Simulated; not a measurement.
A geometry optimisation was started from the structure below. [Si(OH)4]+, multiplicity 2.

```xyz
9

O      0.7442     1.2015    -0.8518
Si     0.0123     0.0472    -0.0112
O     -1.0379     0.6926     1.0387
O     -0.6732    -0.9988    -1.0869
O      0.9933    -0.9275     0.9149
H      0.9360     1.9741    -0.4172
H     -1.4126     0.1835     1.7493
H     -1.1277    -0.6291    -1.8306
H      1.5656    -1.5433     0.4949
```
Charge +1, spin multiplicity 2.

Task: Describe the outcome of relaxing it with B3LYP (VWN5)/def2-TZVP, unrestricted.

Result: After 21 energy evaluations the energy has fallen by 15.7 kcal/mol and the intended bonds are there, in a shape that is four-coordinate with largest angles of 124° and 111°. The end point (C2): minimum.

Final distances Si2–O1 1.583 Å, Si2–O3 1.683 Å, Si2–O4 1.683 Å, Si2–O5 1.583 Å; angles at Si2 85, 109, 109, 111, 111, 124°.

No other multiplicity that converged ends lower. At the end point <S²> = 0.76. Bonds are judged by distance (1.2 times the sum of covalent radii, 1.32 for bridging hydrogen, 1.5 where pieces are held stiffly; atoms across a flat four-ring of two O, N, S or halogen bridges, and doubly bridged s-block atoms, are not joined).
